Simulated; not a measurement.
Reactions of C$_{3}$H$_{3}$ClFInO$_{2}$ (`[F][In-]1([Cl])[O]C=CC=[O+]1`).

Gas-phase electronic energies from the program, PBE0-D4/def2-TZVP geometries. CCSD(T)/CBS is the MP2 limit (def2-TZVPP, def2-QZVPP) plus CCSD(T) − MP2 in def2-TZVPP, frozen cores. This one scheme is used for every species, atoms too. Double bonds are as drawn, so ΔE can hold a change between cis and trans. Functionals use def2-TZVPP. B3LYP here is the variant with VWN-RPA as its local correlation; programs differ in this. No spin–orbit coupling; open shells (•) take unrestricted orbitals. Spin–orbit coupling would lower the free atoms: a little for C, Cl, F, O; strongly for In. Elements past krypton have def2 core potentials. Bonds to In, Se are less sure, by a few kJ/mol each and by 10 to 20 or more in all where they break to atoms, as the def2 sets lack core-valence functions. Scalar relativity is left out up to krypton. One conformer a species, not always the lowest.

```tsv
reaction	B3LYP-D4 (eV)	CCSD(T)/CBS(def2) (eV)
`[F][In-]1([Cl])[O]C=CC=[O+]1` + H₂Se → `[F][In]([Cl])[SeH]` + `O=C/C=C\O`	0.14	0.26
`[F][In-]1([Cl])[O]C=CC=[O+]1` + `C#N` → `N#[C][In]([F])[Cl]` + `O=C/C=C\O`	1.13	1.23
`[F][In-]1([Cl])[O]C=CC=[O+]1` + CH₄ → `[CH3][In]([F])[Cl]` + `O=C/C=C\O`	1.37	1.47
`[F][In-]1([Cl])[O]C=CC=[O+]1` + `CC(C)(C)O` → `CC(C)(C)[O][In]([F])[Cl]` + `O=C/C=C\O`	1.06	1.13
`[F][In-]1([Cl])[O]C=CC=[O+]1` → 3 C• + Cl• + F• + 3 H• + In• + 2 O•	47.18	47.65
`[F][In-]1([Cl])[O]C=CC=[O+]1` + HCl → `[F][In]([Cl])[Cl]` + `O=C/C=C\O`	0.25	0.39
`[F][In-]1([Cl])[O]C=CC=[O+]1` + `O[SiH3]` → `[F][In]([Cl])[O][SiH3]` + `O=C/C=C\O`	1.01	1.07
```

Largest T1 diagnostic: 0.018, for `O=C/C=C\O`.

Wall-clock times of runs on species here (2 to 17 atoms): PBE0-D4/def2-TZVPP single point (14 runs), 0.2 to 6 s each on 2 to 4 threads, plus one NVIDIA H100 GPU for 2 of the runs; PBE0-D4/def2-TZVP vibrational analysis (12 runs), 1.5 s to 3.9 min each on 2 to 4 threads, plus one NVIDIA H100 GPU for one of the runs. They ran on AMD EPYC 7R13 or Arm Neoverse V1 (where recorded). Some hosts and some GPUs were shared with other jobs. The program was a development build.
